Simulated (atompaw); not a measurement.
What one change does to a pseudopotential (Bk, PAW (atompaw))

```json
{
  "Element": "berkelium",
  "Generator": "atompaw 4.2.0.5",
  "Type": "PAW",
  "Functional": "PBEsol",
  "Relativity": "scalar-relativistic",
  "Frozen core": "[Xe] 4f14 5d10",
  "Valence charge": "19",
  "Reference configuration": "5f9 6s2 6p6 6d0 7s1.75 7p0.25",
  "Partial waves": "6s (bound): rc 2.25 bohr; 7s (bound): rc 2.50 bohr; 6p (bound): rc 2.95 bohr; 7p (bound): rc 2.50 bohr; 6d (bound, empty): rc 3.00 bohr; 6d channel at 0.25 Ry: rc 3.00 bohr; 5f (bound): rc 1.70 bohr; 5f channel at 1 Ry: rc 1.70 bohr",
  "Local potential": "ultrasoft scheme with l = 4 at -0.5 Ry, radius 2.85 bohr",
  "Core correction": "smooth core density matched at 2.55 bohr",
  "Augmentation charge": "sinc compensation charge, radius 2.35 bohr; PAW radius 3.00 bohr; waves and projectors: custom polynom vanderbiltortho"
}
```

Change: all radii scaled by about 0.78 (s 1.76, p 2.30, d 2.34, f 1.32 bohr); local potential ultrasoft scheme with l = 4 at -0.5 Ry, radius 2.22 bohr; augmentation sinc compensation charge, radius 1.82 bohr; PAW radius 2.34 bohr; waves and projectors: custom polynom vanderbiltortho; core correction smooth core density matched at 1.98 bohr.

Cutoffs: the cutoffs (Ry, on a coarse ladder) from which the occupation-weighted sum of valence levels, in a spherical-Bessel basis at the reference potential, stays within 10 and 1 mRy of its value at 400 Ry; they do not see the model core or the augmentation charge, which bear on the density cutoff.

**Question.** What does the change do?

**Answer.** The potential gets harder (70 Ry and 110 Ry → 110 Ry and 180 Ry); neither file shows a bound ghost. A smaller radius makes the pseudo-wave follow the all-electron one further in, where it bends more sharply, so more plane waves are needed.

| quantity | base | changed |
| --- | --- | --- |
| cutoff, loose | 70 Ry | 110 Ry |
| cutoff, tight | 110 Ry | 180 Ry |
| loose cutoff by channel (10 mRy a level) | s 10 Ry, p 8 Ry, f 40 Ry | s 10 Ry, p 12 Ry, f 70 Ry |
| bound ghosts | none | none |
| lowest overlap eigenvalue by channel | s 0.66, p 0.87, d 0.96, f 0.97 | s 0.39, p 0.54, d 0.92, f 0.93 |

 The cutoffs see the waves, projectors and local potential, not the compensation charge or the core.

Time and hardware: of two timed runs behind this, the shorter needed 29 s of wall time and the longer 30 s, on one thread (processor not recorded).
